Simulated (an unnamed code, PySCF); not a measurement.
Process, species as SMILES: COB(O)O [methoxyboronic acid] -> [CH2]OB(O)O + H atom (the C-H bond at the site shown breaks; other sites are not compared here)
Structures are relaxed separately at B3LYP-D3(BJ)/def2-TZVP in the unnamed code, one conformer each, not searched for the lowest. Frequencies are from the unnamed code or PySCF.
Geometry of the first species:
SMILES: COB(O)O
```xyz
10

C      1.5112    -0.2567     1.1330
O      0.8895     0.3703     0.0153
B     -0.4006     0.0815    -0.3171
O     -0.9788     0.6980    -1.3984
O     -1.1250    -0.8187     0.4185
H      0.9774    -0.0274     2.0570
H      2.5273     0.1286     1.1975
H      1.5420    -1.3404     1.0063
H     -0.3778     1.3077    -1.8373
H     -2.0185    -0.9328     0.0809
```

Quantity: bond dissociation energy (enthalpy at 298 K, with B3LYP-D3(BJ) rigid-rotor harmonic-oscillator terms), in kJ/mol. Cores are frozen in the correlated levels unless marked. UHF or UKS for open shells. No spin-orbit coupling. No relativistic terms. CBS(X,Y): correlation extrapolated as X^-3; Hartree-Fock from the larger set.

| level | program | bond dissociation energy (kJ/mol) |
|---|---|---|
| r2SCAN/def2-TZVPD | unnamed code | ___ |
| wB97X-V/def2-TZVPD | unnamed code | ___ |
| B2PLYP-D3(BJ)/def2-TZVPD | unnamed code + dftd3 | 414.6 |
| SCS-MP2/cc-pVQZ | unnamed code | 434.4 |
| CCSD(T)/CBS(cc-pVTZ,cc-pVQZ) | unnamed code | 427.6 |

Some entries are withheld; supply them.


- r2SCAN/def2-TZVPD, bond dissociation energy (kJ/mol): 401.0
- wB97X-V/def2-TZVPD, bond dissociation energy (kJ/mol): 420.2
